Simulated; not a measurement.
C2H9GeN can be A, `CC[NH][GeH3]`, or B, `C[N](C)[GeH3]`.

Program: an electronic-structure code. Geometries: PBE0-D4/def2-TZVP. ΔE: electronic, gas phase. CCSD(T)/CBS is the MP2 limit (def2-TZVPP, def2-QZVPP) plus CCSD(T) − MP2 in def2-TZVPP, frozen cores. DFT in def2-TZVPP. B3LYP here is the variant with VWN-RPA as its local correlation; programs differ in this. For Ge outer-core shells are correlated without core-valence functions, which leaves a few kJ/mol of doubt a bond. Scalar relativity is left out up to krypton. One conformer a species, not always the lowest.

Task: Which isomer does CCSD(T)/CBS put lower? Give the gap. (An estimate is asked.)

Result: the program gave: A, by 35.6 kJ/mol.

Task: Give E(B) − E(A) in kJ/mol with ωB97M-V, HF/def2-TZVPP, BLYP-D4, PBE0-D4, r2SCAN-D4, B3LYP-D4, CCSD(T)/def2-SVP. (Estimate.)

Result: The calculation gave: ωB97M-V 34.9, HF/def2-TZVPP 38.4, BLYP-D4 30.0, PBE0-D4 34.3, r2SCAN-D4 34.6, B3LYP-D4 32.1, CCSD(T)/def2-SVP 30.4. None reverses the order clearly.

Task: Does the order hold for the free energy at 298.15 K (harmonic terms from PBE0-D4)? (An estimate is asked.)

Result: Computed: Yes: G(B) − G(A) = +35.0 kJ/mol, for one conformer each.

Largest T1 diagnostic: 0.011.

The D4 term adds −3.4 kJ/mol with B3LYP and −1.8 kJ/mol with PBE0; it sums over pairs of atoms, weighted by their polarisabilities, and B3LYP, whose exchange is more repulsive, gets the larger term. In def2-TZVPP, CCSD(T) changes the Hartree–Fock value by −4.0 kJ/mol (the triples alone add −1.0 kJ/mol) and MP2 changes it by −4.1 kJ/mol.

Wall-clock times of runs on species here (13 atoms): BLYP-D4/def2-TZVPP single point (2 runs), 2.4 to 4.3 s each on 2 to 4 threads; CCSD(T)/def2-TZVPP single point (2 runs), 6 s to 5 min each on 2 to 4 threads, plus one NVIDIA H100 GPU for one of the runs. They ran on AMD EPYC 7R13 or Arm Neoverse V1. The hosts and some GPUs were shared with other jobs. The program was a development build.
